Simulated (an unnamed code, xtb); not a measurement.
One start relaxed at several levels (xtb for GFN2-xTB, else the unnamed code in def2-SVP; the unnamed code runs restricted): Si(Me)2(OMe)2 (intended: SMILES CO[Si](C)(C)OC), torsions set: C1-O2-Si3-C4 = -60 deg, C4-Si3-O6-C7 = 60 deg.

```xyz
19

C      1.9201    -0.7785     0.9700
O      1.4550     0.3074     0.2251
Si    -0.0391     0.5725    -0.3964
C     -0.5816    -0.7682    -1.6223
C     -0.1119     2.3103    -1.1868
O     -1.0663     0.3980     0.8494
C     -1.2734    -0.7173     1.6683
H      2.9780    -0.6128     1.1725
H      1.8012    -1.7149     0.4182
H      1.3798    -0.8599     1.9160
H      0.0483    -0.7627    -2.5060
H     -1.6050    -0.6237    -1.9489
H     -0.5159    -1.7542    -1.1743
H      0.1960     3.0782    -0.4805
H     -1.1173     2.5550    -1.5161
H      0.5384     2.3889    -2.0538
H     -1.9892    -0.4322     2.4405
H     -1.6760    -1.5484     1.0850
H     -0.3412    -1.0377     2.1403
```
Charge 0, spin multiplicity 1.

PBE started from a stationary point reached with GFN2-xTB; PBE0 started from a stationary point reached with GFN2-xTB. Bonds are judged by distance (1.2 times the sum of covalent radii, 1.32 for bridging hydrogen, 1.5 where pieces are held stiffly; atoms across a flat four-ring of two O, N, S or halogen bridges, and doubly bridged s-block atoms, are not joined).

```csv
level,first stationary point,lowering from it (kcal/mol),final structure,point group,C–O bonds (Å),C–Si bonds (Å),O–Si bonds (Å),lowest mode (cm⁻¹),"rough cost (core-s, shared machine)"
GFN2-xTB,very flat minimum (lowest mode 8 cm⁻¹; its symmetry is not resolved),0.0,same bonds,C1,1.399,1.886 to 1.910,1.635 to 1.636,8,-
PBE,minimum,0.0,same bonds,C1,1.408,1.866 to 1.887,1.686,22,800 (from a pre-relaxed start)
PBE0,very flat minimum (lowest mode 15 cm⁻¹; its symmetry is not resolved),0.0,same bonds,C1,1.394,1.854 to 1.874,1.668,15,2000 (from a pre-relaxed start)
```

GFN2-xTB: Another start of this set ends 2.07 kcal/mol lower at this level (same bonds; that end against this one: sorted bond angles differing by up to 16°; C–O–Si–C torsions 62° against 42/52/166/175°; C2v).
